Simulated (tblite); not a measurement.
What does the GFN2-xTB structure of `[CH2]C(=S)NCC=C` [radical] look like in three dimensions? (Doublet state.)

```xyz
15
C5H8NS angstrom
C     -2.7537   -0.2604    0.7867
C     -1.7239   -0.2856   -0.1063
S     -1.7611   -1.4328   -1.3888
N     -0.6913    0.5940   -0.0254
C      0.5352    0.4766   -0.7794
C      1.5585   -0.3596   -0.0656
C      2.7761    0.0526    0.2300
H     -3.5843   -0.9295    0.6750
H     -2.7582    0.4162    1.6244
H     -0.6392    1.1414    0.8215
H      0.2837    0.0055   -1.7362
H      0.9256    1.4806   -0.9674
H      1.2221   -1.3502    0.2100
H      3.4835   -0.5778    0.7409
H      3.1225    1.0370   -0.0414
```

Orientation and origin are arbitrary. Atoms count from 1 in this order. C2 (carbon bonded to C, N and S) is planar (angles 121.5°, 119.5° and 119.0°, sum 360.0°, 0.01 Å off the plane of its three neighbours). C7 (carbon bonded to C and 2 H) is planar (angles 122.0°, 121.7° and 116.3°, sum 360.0°, 0.01 Å off the plane of its three neighbours). The C–N distances run from 1.359 Å (C2–N4, drawn single) to 1.445 Å (N4–C5, drawn single), a spread of 0.086 Å. The C–C distances run from 1.319 Å (C6=C7, drawn double) to 1.502 Å (C5–C6, drawn single), a spread of 0.183 Å.

Bonds between heavy atoms (Å): C1–C2 1.363, C2=S3 1.721, C2–N4 1.359, N4–C5 1.445, C5–C6 1.502, C6=C7 1.319.

Computed geometry: GFN2-xTB, gas phase. This method treats the open shell by occupation alone, without spin polarisation.

Point group: C1 (no symmetry element, even within 0.4 Å). Its GFN2-xTB frequencies are all real (lowest 35 cm⁻¹). Torsions: H–C1–C2–S3 -2° and 178°, C1–C2–N4–C5 168°, C2–N4–C5–C6 -88°, N4–C5–C6–C7 -124°. 3 starts were optimised and ended at 0.00, 0.31 and 0.77 kcal/mol (GFN2-xTB); the lowest of these is shown.

One conformer stands for the species.

Wall times with 15 atoms in the input: GFN2-xTB harmonic vibrations run, 0.8 s; GFN2-xTB geometry optimisation, 1.9 s. They ran on one thread of Arm Neoverse N1. The times give a sense of scale, and aren't a controlled comparison. The hosts were shared with other jobs.
